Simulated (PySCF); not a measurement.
# Computed structure and properties of [Tl(OCH3)2]−

System: [Tl(OCH3)2]− (singlet); start: displaced along the imaginary mode (C2). Method: PySCF 2.14.0, RKS PBE, Tl def2-SVP with ECP60, O def2-SVP, C def2-SVP, H def2-SVP; non-relativistic Hamiltonian with scalar-relativistic core potentials where named; density fitting; no spin-orbit coupling.

Input of the relaxation:

```python
mol = gto.M(atom='''
Tl     0.00000     0.00012    -0.49512
O      1.79561     0.00767     0.92983
C      1.87395     0.01653     2.29258
H      2.94718    -0.21633     2.67096
H      1.60862     1.03173     2.78930
H      1.19826    -0.75117     2.83504
O     -1.79561    -0.00811     0.92983
C     -1.87395    -0.01762     2.29257
H     -2.94718     0.21506     2.67106
H     -1.60862    -1.03306     2.78881
H     -1.19826     0.74982     2.83540''',
    basis={'Tl': 'def2-SVP', 'O': 'def2-SVP', 'C': 'def2-SVP', 'H': 'def2-SVP'},
    ecp={'Tl': 'def2-SVP'},
    charge=-1, spin=0)
mf = dft.RKS(mol, xc='PBE')
mf.grids.atom_grid = (50, 194)
mf = mf.density_fit()  # fitting sets: Tl def2-universal-JKFIT, O def2-universal-JKFIT, C def2-universal-JKFIT, H def2-universal-JKFIT
mf.conv_tol = 1e-08; mf.max_cycle = 55
mf.kernel(dm0)  # dm0: converged density of the start geometry
# quasi-Newton relaxation in Cartesian coordinates to a largest gradient under 0.00045 Eh/bohr, steps kept in the point group
```

Run from Python with OMP_NUM_THREADS=2; the lines above give its settings. Where DIIS fails, smearing, a level shift and second-order steps follow.
It took 69 s on 2 threads of AMD EPYC 9B14 (Zen 4) (shared host), from the converged density of the start.

Course of the relaxation:

| step | energy above end (eV) | largest force component within the symmetry (eV/Å) |
| --- | --- | --- |
| 0 | 0.0578 | 0.592 |
| 1 | 0.0084 | 0.260 |
| 2 | 0.0061 | 0.067 |
| 3 | 0.0057 | 0.033 |
| 4 | 0.0053 | 0.076 |
| 5 | 0.0049 | 0.095 |
| 6 | 0.0044 | 0.095 |
| 7 | 0.0034 | 0.057 |
| 8 | 0.0025 | 0.020 |
| 9 | 0.0015 | 0.035 |
| 10 | 0.0012 | 0.009 |
| 11 | 0.0007 | 0.010 |
| 12 | 0.0002 | 0.007 |
| 13 | 0.0000 | 0.005 |

Relaxed geometry (C2):

```xyz
11

Tl    0.0000    0.0001   -0.4790
O     1.8028    0.1481    0.9328
C     1.9159    0.0873    2.2913
H     2.9035   -0.3592    2.6383
H     1.8793    1.0943    2.8185
H     1.1327   -0.5261    2.8289
O    -1.8028   -0.1485    0.9327
C    -1.9159   -0.0884    2.2912
H    -2.9035    0.3580    2.6384
H    -1.8793   -1.0956    2.8180
H    -1.1327    0.5248    2.8292
```

```
      contact      Å
Tl1–O2 (OCH3)  2.295
Tl1–O7 (OCH3)  2.295
```

On the finer grid (75, 302):

The HOMO is 0.11 eV and the LUMO is 2.97 eV. The dipole about the centre of mass is 3.58 D, the set of Mulliken populations of Tl1 outside the core potential is s 3.92, p 6.92, d 10.09 and the D3(BJ) dispersion energy (not in the energies) is -0.192 eV.

```tsv
atom	Mulliken (e)	Löwdin (e)	spin (e)
Tl1	0.07	-0.08	0.00
O2	-0.51	-0.35	0.00
C3	0.17	0.00	0.00
H4	-0.08	-0.04	0.00
H5	-0.07	-0.04	0.00
H6	-0.04	-0.03	0.00
O7	-0.51	-0.35	0.00
C8	0.17	0.00	0.00
H9	-0.08	-0.04	0.00
H10	-0.07	-0.04	0.00
H11	-0.04	-0.03	0.00
```

The highest filled level lies above zero, as often for anions with such functionals and bases; it isn't the detachment energy.

On the grid (50, 194), as all that follows. Harmonic modes: 1 unstable but soft, so probably a saddle point, though modes this soft are near the noise (counted below −25 cm⁻¹); lowest -33 cm⁻¹ (negative: unstable), highest 2766 cm⁻¹, zero-point energy 2.033 eV.

Taking off one OCH3 (charge -1, singlet; the rest: singlet) in vacuum, both parts rigid, costs 2.62 eV; the small basis without counterpoise inflates it.

Rigid scan of OCH3 along the line from its metal:

```csv
distance to O2 (Å),energy (eV)
1.99,0.547
2.09,0.205
2.19,0.044
2.29,0.000
2.39,0.030
2.49,0.106
2.69,0.321
2.99,0.668
3.39,1.051
3.89,1.381
```

One start shape was tried, so this needn't be the lowest isomer.
